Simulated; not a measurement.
Two isomers of C3H8BN: A = `BNC(=C)C`, B = `C=CB(C)N`.

Gas-phase electronic energies from the program, PBE0-D4/def2-TZVP geometries. CCSD(T)/CBS is the MP2 limit (def2-TZVPP, def2-QZVPP) plus CCSD(T) − MP2 in def2-TZVPP, frozen cores. DFT in def2-TZVPP. B3LYP here is the variant with VWN-RPA as its local correlation; programs differ in this. One conformer a species, not always the lowest.

Q: Which is lower in electronic energy at CCSD(T)/CBS, and by how much? (An estimate is asked.)

A: The calculation gave: B, by 19.6 kcal/mol.

Q: Give E(B) − E(A) in kcal/mol with B2PLYP, MP2/def2-TZVPP, PBE-D4, r2SCAN-D4, B3LYP-D4, CCSD(T)/def2-TZVPP, B3LYP. (Estimate.)

A: Computed: B2PLYP -18.8, MP2/def2-TZVPP -19.1, PBE-D4 -17.8, r2SCAN-D4 -18.8, B3LYP-D4 -18.3, CCSD(T)/def2-TZVPP -19.2, B3LYP -18.6. None reverses the order clearly.

Largest T1 diagnostic: 0.013.

Wall time of a run on species here: PBE0-D4/def2-TZVP vibrational analysis, 2.8 min. It ran on 4 threads of Arm Neoverse V1. Shared host; development build.
